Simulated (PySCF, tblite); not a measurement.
Isomers of C5H12O3Si. Computed values, GFN2-xTB/tblite, gas phase, harmonic and unscaled. This tight-binding method is rough: wavenumbers can miss measured ones by several per cent, in bad cases by 10 to 20. Modes of hydrogen on silicon can be 10 to 20 % off. One conformer each.

Electronic energies: PBE0/pcSseg-1 single points on the GFN2-xTB geometries (PySCF, gas phase).

```tsv
SMILES	electronic energy, lowest = 0 (kcal/mol)
COC[SiH2]CC(=O)OC	72.3
COC(C)(C)[SiH2]C(=O)O	67.9
CC[C@H]([SiH3])OC(=O)OC	61.4
C[C@@H]1OCO[SiH2][C@@H](C)O1	54.8
CO[SiH]1O[C@@H](C)[C@H](C)O1	0.0
CC(C)OC(=O)OC[SiH3]	58.2
COC(=O)C[SiH2]CCO	60.0
```

**Question.** How do GFN2-xTB zero-point energies change the relative energies?

**Answer.** 
| SMILES | ZPE (kcal/mol) | of it from modes above 1550 cm⁻¹ | electronic (kcal/mol) | with ZPE, lowest = 0 (kcal/mol) | lowest mode (cm⁻¹) | rings |
| --- | --- | --- | --- | --- | --- | --- |
| CO[SiH]1O[C@@H](C)[C@H](C)O1 | 106.4 | 50.5 | 0.0 | 0.0 | 44 | 1 |
| C[C@@H]1OCO[SiH2][C@@H](C)O1 | 104.3 | 49.2 | 54.8 | 52.7 | 66 | 1 |
| CC(C)OC(=O)OC[SiH3] | 101.4 | 51.2 | 58.2 | 53.2 | 10i | 0 |
| COC(=O)C[SiH2]CCO | 102.1 | 52.4 | 60.0 | 55.7 | 16i | 0 |
| CC[C@H]([SiH3])OC(=O)OC | 101.4 | 51.0 | 61.4 | 56.5 | 25 | 0 |
| COC(C)(C)[SiH2]C(=O)O | 101.8 | 52.5 | 67.9 | 63.3 | 20 | 0 |
| COC[SiH2]CC(=O)OC | 101.7 | 51.4 | 72.3 | 67.5 | 25 | 0 |

The zero-point energies span 5.0 kcal/mol, from `CC(C)OC(=O)OC[SiH3]` to `CO[SiH]1O[C@@H](C)[C@H](C)O1`. Slightly imaginary modes are left out of the zero-point energy: `CC(C)OC(=O)OC[SiH3]` 10.1i cm⁻¹ and `COC(=O)C[SiH2]CCO` 16.4i cm⁻¹. The order is unchanged.

**Question.** And how do the electronic energies of GFN2-xTB itself compare?

**Answer.** `CO[SiH]1O[C@@H](C)[C@H](C)O1` 0.0; `C[C@@H]1OCO[SiH2][C@@H](C)O1` 61.6; `CC(C)OC(=O)OC[SiH3]` 75.8; `COC(=O)C[SiH2]CCO` 100.1; `CC[C@H]([SiH3])OC(=O)OC` 79.5; `COC(C)(C)[SiH2]C(=O)O` 107.5; `COC[SiH2]CC(=O)OC` 104.3 kcal/mol, lowest = 0. Against the energies above, taken from the same isomer `CO[SiH]1O[C@@H](C)[C@H](C)O1`, the largest difference is 40.1 kcal/mol.

**Question.** What do entropy and thermal enthalpy add at 298.15 K and 1 bar (rigid rotor, harmonic oscillator, one conformer each)?

**Answer.** 
```csv
SMILES,point group,symmetry number,S (cal/(mol K)),H − H(0) (kcal/mol),ZPE + H − H(0) − TS (kcal/mol)
CO[SiH]1O[C@@H](C)[C@H](C)O1,C1,1,105.8,7.68,82.5
C[C@@H]1OCO[SiH2][C@@H](C)O1,C1,1,99.7,7.31,81.9
CC[C@H]([SiH3])OC(=O)OC,C1,1,112.6,8.43,76.3
COC[SiH2]CC(=O)OC,C1,1,117.1,8.58,75.3
```

Not tabulated: `CC(C)OC(=O)OC[SiH3]` (lowest mode only 10i cm⁻¹); `COC(=O)C[SiH2]CCO` (lowest mode only 16i cm⁻¹); `COC(C)(C)[SiH2]C(=O)O` (lowest mode only 20 cm⁻¹).

Wall time of the runs with 21 atoms in the input: PBE0/pcSseg-1 NMR shielding in PySCF (7 runs), 37 to 59 s each. They ran on one thread of various Arm Neoverse and Intel Xeon processors. Each time covers all that its run computed. The hosts were shared with other jobs.
